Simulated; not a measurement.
Results at the PBE0-D4/def2-TZVP geometry: LUMO energy (PBE0/def2-TZVPP) -0.80 eV; size of the dipole moment (B3LYP/def2-TZVPP) 2.68 D; HOMO energy (PBE/def2-TZVPP) -5.15 eV.

Each molecule was computed in one conformer, which needn't be the lowest.

Problem. Which molecule gave them?
A. `S[Si]1(S)[O][AlH]1`
B. `C=C(O)[Se][GaH2]`
C. `FC1(Cl)[SiH2]B1[SiH3]`
D. `CN=C=C=N`

Solution. B. The others give `FC1(Cl)[SiH2]B1[SiH3]`: -1.39, 1.30, -6.18; `S[Si]1(S)[O][AlH]1`: -1.80, 2.97, -5.34; `CN=C=C=N`: -2.46, 0.89, -4.86.

B3LYP here is the variant with VWN-RPA as its local correlation; programs differ in this.

Wall-clock times of runs on species here: PBE0-D4/def2-TZVP vibrational analysis (3 runs), 2.2 to 3.2 min each. They ran on 2 to 4 threads of Arm Neoverse V1 or virtual AMD Turin (where recorded). Some shared hosts; development build.
